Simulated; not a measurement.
`C#C[SiH2]B(C)F` + `C=[N][GeH3]` → `C=NB(C)F` + `C#C[SiH2][GeH3]`  (redistribution)

Gas-phase electronic energies from the program, PBE0-D4/def2-TZVP geometries. CBS: MP2 limit from def2 TZ/QZ plus the TZ coupled-cluster correction, frozen cores. For Ge outer-core shells are correlated without core-valence functions, which leaves a few kJ/mol of doubt a bond. Scalar relativity is left out up to krypton. One conformer a species, not always the lowest.

```csv
level,ΔE (eV)
MP2/CBS(def2),-1.31
CCSD/CBS(def2),-1.30
```

(1) What does CCSD(T)/CBS give? (Best estimate.)

Largest T1 diagnostic among the species: 0.013.

Results:

(1) The calculation gave: -1.29 eV. The listed levels differ from it by -0.02, -0.01 eV.

CCSD(T)/CBS has its own doubt, a few kJ/mol and more with outer-core shells, so smaller differences from it don't rank the levels.

Wall-clock times of runs on species here: PBE0-D4/def2-TZVP vibrational analysis (3 runs), 1.8 to 2.3 min each. They ran on 2 to 4 threads of AMD EPYC 7B13 or Intel Xeon Platinum 8175M (where recorded). Some shared hosts; development build.
